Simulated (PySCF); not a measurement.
Molecule: SMILES N#CC1CCCC1, C6H9N.

Molfile (atoms numbered from 1):
```
C6H9N
     RDKit          3D

 16 16  0  0  0  0  0  0  0  0999 V2000
    2.7805    0.7289   -1.2062 N   0  0  0  0  0  0  0  0  0  0  0  0
    2.0126    0.5710   -0.3539 C   0  0  0  0  0  0  0  0  0  0  0  0
    1.0263    0.3681    0.7023 C   0  0  0  0  0  0  0  0  0  0  0  0
   -0.1778    1.3406    0.5702 C   0  0  0  0  0  0  0  0  0  0  0  0
   -1.2943    0.4881   -0.0237 C   0  0  0  0  0  0  0  0  0  0  0  0
   -1.1031   -0.8546    0.6729 C   0  0  0  0  0  0  0  0  0  0  0  0
    0.4129   -1.0642    0.6480 C   0  0  0  0  0  0  0  0  0  0  0  0
    1.5487    0.5360    1.6571 H   0  0  0  0  0  0  0  0  0  0  0  0
    0.0663    2.2331   -0.0224 H   0  0  0  0  0  0  0  0  0  0  0  0
   -0.4644    1.6831    1.5766 H   0  0  0  0  0  0  0  0  0  0  0  0
   -2.2927    0.9251    0.1269 H   0  0  0  0  0  0  0  0  0  0  0  0
   -1.1457    0.3741   -1.1110 H   0  0  0  0  0  0  0  0  0  0  0  0
   -1.4632   -0.7857    1.7134 H   0  0  0  0  0  0  0  0  0  0  0  0
   -1.6497   -1.6811    0.1954 H   0  0  0  0  0  0  0  0  0  0  0  0
    0.7129   -1.5578   -0.2881 H   0  0  0  0  0  0  0  0  0  0  0  0
    0.7786   -1.6928    1.4718 H   0  0  0  0  0  0  0  0  0  0  0  0
  1  2  3  0
  2  3  1  0
  3  4  1  0
  4  5  1  0
  5  6  1  0
  6  7  1  0
  7  3  1  0
  3  8  1  0
  4  9  1  0
  4 10  1  0
  5 11  1  0
  5 12  1  0
  6 13  1  0
  6 14  1  0
  7 15  1  0
  7 16  1  0
M  END
```

Geometry PBE0-D3(BJ)/def2-SVP throughout; GIAO in PySCF, gas phase, one conformer, non-relativistic; equivalent atoms averaged; basis pcSseg-1.

Task: How do the shifts δ (against TMS at the same level) depend on the functional? (a selection of nuclei; ppm; last column core-seconds on shared hosts with different chips, so compare them loosely; the GGAs took longer than the global hybrids here, which isn't the general rule, and the cause wasn't traced)

Result: 
| functional | kind | C2 | C4/C7 | C5/C6 | C3 | H8 | H9/H15 | H10/H16 | H12/H14 | H11/H13 | core-s |
| --- | --- | --- | --- | --- | --- | --- | --- | --- | --- | --- | --- |
| BLYP | GGA | 124.7 | 37.5 | 32.3 | 28.7 | 2.58 | 1.87 | 1.84 | 1.71 | 1.47 | 43 |
| BP86 | GGA | 125.5 | 36.5 | 31.4 | 28.3 | 2.60 | 1.89 | 1.85 | 1.72 | 1.48 | 44 |
| OPBE | GGA | 121.7 | 34.6 | 30.2 | 27.7 | 2.62 | 1.91 | 1.85 | 1.72 | 1.49 | 43 |
| KT2 | GGA | 117.8 | 35.8 | 30.8 | 27.7 | 2.65 | 1.88 | 1.85 | 1.73 | 1.47 | 47 |
| KT3 | GGA | 116.2 | 35.6 | 30.9 | 28.1 | 2.61 | 1.88 | 1.83 | 1.71 | 1.47 | 43 |
| PBE0 | global hybrid | 129.5 | 34.6 | 29.7 | 26.4 | 2.48 | 1.83 | 1.80 | 1.66 | 1.43 | 15 |
| B97-2 | global hybrid | 126.5 | 34.6 | 29.9 | 26.5 | 2.48 | 1.84 | 1.80 | 1.66 | 1.43 | 16 |
| BHandHLYP | global hybrid | 131.6 | 33.9 | 28.9 | 24.7 | 2.36 | 1.77 | 1.75 | 1.61 | 1.38 | 30 |

Task: Which nucleus among those listed moves most, in ppm?

Result: C2 (nitrile carbon): from 116.2 ppm with KT3 to 131.6 ppm with BHandHLYP. The smallest spread is 0.10 ppm, at H10/H16. Proton shifts span only some 12 ppm, so a few tenths of a ppm matter as much there as several ppm in carbon.
